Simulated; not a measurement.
Saddle point of CH$_{5}$GaOS, singlet (CH₅GaOS ([CH3][Ga]([OH])[SH]) → CH₃GaS ([CH3][Ga][S]) + H₂O (still joined by a long Ga–O bond); bonds formed: O2–H4; bonds broken: S3–H4; bonds weakened to dative contacts: Ga1–O2), PBE0-D4/def2-TZVP structure:

Ga1  (-0.455, -0.381, -0.047)
O2  (-0.399, 0.946, -1.490)
S3  (-1.963, -1.286, -1.225)
H4  (-1.242, 0.069, -1.855)
C5  (0.747, -0.146, 1.455)
H6  (0.367, 1.077, -2.059)
H7  (1.782, -0.231, 1.118)
H8  (0.603, 0.848, 1.881)
H9  (0.560, -0.897, 2.222)
(Å)

Energies are electronic, without zero-point energy. Barriers and step energies count from the start structure reached by relaxing down the imaginary mode; all methods use the PBE0-D4 structures, on which another method's saddle can fall below an end. Program: an electronic-structure code. Basis: def2-TZVPP, with def2-QZVPP for the basis limit. Cores are frozen in the correlated methods. Filled d shells of the heavier atoms are correlated. The def2 sets are not built for correlating such inner shells, so the correlated values are less sure here. B3LYP uses VWN-RPA correlation. Extrapolation: Hartree–Fock as exp(−7.88 √X), correlation as X^−2.97.

| method | barrier (eV) | step energy (eV) |
| --- | --- | --- |
| SPW92 | 0.759 | 0.623 |
| PBE-D4 | ? | 0.652 |
| BLYP-D4 | 1.092 | 0.677 |
| r2SCAN-D4 | ? | 0.746 |
| B97M-V | 1.197 | 0.719 |
| PBE0-D4 | 1.122 | 0.730 |
| B3LYP-D4 | 1.209 | 0.741 |
| r2SCAN0-D4 | 1.193 | 0.779 |
| BHLYP-D4 | 1.402 | 0.831 |
| CAM-B3LYP-D4 | 1.280 | 0.830 |
| wB97X-V | 1.313 | 0.872 |
| wB97M-V | 1.245 | 0.768 |
| B2PLYP | ? | 0.769 |
| PBE-QIDH | 1.228 | 0.803 |
| RPA on PBE | 1.289 | 0.835 |
| HF | 1.781 | 0.947 |
| MP2 | 1.212 | 0.797 |
| CCSD | 1.404 | 0.865 |
| CCSD(T) | 1.292 | 0.814 |

Q: Fill in the withheld barriers. (An estimate is asked for; the value comes from the calculation.)

A: Computed: PBE-D4 0.961; B2PLYP 1.234; r2SCAN-D4 1.089 eV. Each is the energy of the saddle less that of the start structure, by the same method.

For comparison, the barrier by CCSD(T) at an estimated basis limit (MP2 extrapolated from triple and quadruple zeta, plus CCSD(T) − MP2 in triple zeta) is 1.247 eV.

No T1 diagnostic of these runs exceeds 0.015.

Labels in which every atom is bracketed show which atoms are joined, not bond orders.

For scale, one of the runs: CCSD(T)/def2-TZVPP, 222 basis functions, launched by `dft run in.yaml --threads 4 --pin off --events-out ev --progress --plain --max-ram 9574MiB`. Time: 3.6 min of wall clock on 4 CPU threads of an AMD EPYC; the host was shared. Peak host memory: 3.4 GiB.
